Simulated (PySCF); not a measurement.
# Rf⁷⁷⁺: ionisation energy

Rf⁷⁷⁺ [Ar] 3d9 (2D) → Rf⁷⁸⁺ [Ar] 3d8 (3F), as a difference of total energies. All numbers are calculated (PySCF 2.14, the spin-free X2C one-electron Hamiltonian (Gaussian nucleus), in an uncontracted even-tempered set (16 s from 27 bohr⁻², ratio 2.5; 13 p from 35 bohr⁻², ratio 2.5; 7 d from 35 bohr⁻², ratio 2.5; 4 f from 140 bohr⁻², ratio 2.7; 3 g from 210 bohr⁻², ratio 2.7)). Correlated levels: outer shells: [Ne] frozen; virtual orbitals above 40 to 60 times the deepest correlated orbital energy dropped. The calculations carry no spin-orbit coupling.

| method | ionisation energy (eV) |
| --- | --- |
| UHF | 10503.2 |
| MP2 (outer shells) | 10505.1 |
| SCS-MP2 (outer shells) | 10504.8 |
| CCSD (outer shells) | 10505.0 |
| CCSD(T) (outer shells) | 10505.0 |

Spin-orbit coupling is strong in these open shells (close to jj coupling). The scalar numbers leave it out and a first-order estimate fails, so it can dominate the gap to the real levels.

Breit and QED terms and the two-electron picture change are absent.

For comparison: 10360 ± 120 eV (theoretical estimate listed by NIST; NIST Atomic Spectra Database, ionization energies).
